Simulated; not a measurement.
The numbers below are computed, except where a source is named.
Cf28+, 70 electrons, occupied as [Xe] 4f14 5d2.

Code: a radial shooting solver on a logarithmic mesh with Libxc functionals. Model: scalar-relativistic Kohn-Sham, r2SCAN, spin-polarised, spherical densities, finite nucleus; open shells are filled with parallel spins first (spin-orbit coupling, left out, can overturn this in heavy ions); meta-GGA in the generalised Kohn-Sham scheme; Fermi nuclear charge, rms radius 5.84 fm (estimated from 0.836 A^(1/3) + 0.57 fm).

Energy parts (eV):
part                       energy
total                  -887062.11
kinetic                1074164.93
electron-nucleus      -2218393.40
Hartree                 270742.03
exchange-correlation    -13575.67

Orbitals (lengths in bohr, moments of r in powers of bohr; r(max) is where P^2 peaks):
orbital  occ.  eigenvalue (eV)    r(max)
1s up       1        -136410.5  0.007210
1s down     1        -136410.5  0.007210
2s up       1        -26811.02   0.04368
2s down     1        -26809.98   0.04368
2p up       3        -21893.94   0.03806
2p down     3        -21893.04   0.03806
3s up       1        -7486.727    0.1241
3s down     1        -7486.504    0.1241
3p up       3        -6136.723    0.1284
3p down     3        -6136.431    0.1284
3d up       5        -5076.161    0.1054
3d down     5        -5075.480    0.1054
4s up       1        -2527.864    0.2749
4s down     1        -2527.073    0.2750
4p up       3        -2083.738    0.2963
4p down     3        -2083.098    0.2964
4d up       5        -1675.570    0.2983
4d down     5        -1674.708    0.2984
4f up       7        -1260.724    0.2553
4f down     7        -1259.739    0.2553
5s up       1        -1103.741    0.5507
5s down     1        -1099.707    0.5499
5p up       3        -948.1140    0.6051
5p down     3        -943.2739    0.6040
5d up       2        -790.4629    0.6527
5d down     0        -785.0094    0.6510

The highest occupied level is 5d up at -790.46 eV. Summed over all electrons, <r^2> = 8.218 bohr^2, which gives a Langevin (diamagnetic) susceptibility term of -6.51 x 10^-6 cm^3/mol.

Run time: the run behind this took 0.27 s on one thread (processor not recorded).
